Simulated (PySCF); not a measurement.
# Finite-field polarisability of Cr²⁺ (chromium, charge +2)

[Ar] 3d4, high-spin 5D determinant. Computed with PySCF 2.14 in def2-TZVPPD (6s6p4d2f1g, 67 functions), with no relativity, point nucleus. Frozen: [Ar]. Energy changes in a uniform field (μhartree):

| axis | F (au) | HF | MP2 | CCSD | CCSD(T) |
| --- | --- | --- | --- | --- | --- |
| x | 0.0081 | -99.437 | -102.820 | -103.845 | -104.050 |
| x | 0.0162 | -393.406 | -405.584 | -409.704 | -410.423 |
| z | 0.0074 | -99.716 | -104.261 | -105.505 | -105.814 |
| z | 0.0148 | -399.138 | -417.375 | -422.372 | -423.613 |

By symmetry the remaining axis equals x.

Derive α along x at CCSD(T) from the two fields.

With ΔE = −αF²/2 − γF⁴/24, α = −(16 ΔE(F) − ΔE(2F))/(6F²) = 3.186 bohr³.

And the mean polarisability at each level?

The components xx, yy, zz at CCSD(T) are 3.186, 3.186, 3.864, the third axis being equal by symmetry to one of the two computed. Means: HF 3.242, MP2 3.368, CCSD 3.404, CCSD(T) 3.412 bohr³.
